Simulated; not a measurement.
PBE exchange is replaced step by step with exact exchange (0 % is PBE, 25 % PBE0; no dispersion term), basis def2-SVP. System: the cluster Si₂C₄⁺. Charge 1, multiplicity 2. Geometry: PBE-D4/def2-SVP.

Geometry of the doublet:

Cartesian coordinates in Å:
```
Si -0.361 2.676 -2.562
Si 0.369 -2.674 2.562
C -0.191 1.392 -1.333
C 0.187 -1.392 1.332
C -0.068 0.477 -0.457
C 0.062 -0.478 0.457
```

At PBE-D4/def2-SVP the gap within one spin of the charge 1 doublet nearly closes, so an electron or hole may be smeared out by delocalisation error. The structure comes from a short search, and lower isomers may exist.

HOMO and LUMO are taken over both spins.

```
exact exchange (%)  HOMO (eV)  LUMO (eV)  gap (eV)   ⟨S²⟩
                 0      -9.67      -9.53      0.13  0.756
                15     -10.06      -9.12      0.94  0.765
                25     -10.33      -8.83      1.50  0.773
                40     -10.76      -8.39      2.37  0.788
```

Task: Estimate the row for 10 %.

Result: 
```tsv
exact exchange (%)	HOMO (eV)	LUMO (eV)	gap (eV)	⟨S²⟩
10	-9.93	-9.26	0.67	0.762
```

Timing: 5 timed runs behind this (inputs of 6 atoms) took 4.1 to 8 s of wall time each (median 5 s), on 4 threads of Arm Neoverse V2. Of these: PBE-D4/def2-SVP single point, 5 s. The hosts were shared, so the times are rough. The program was a development build.
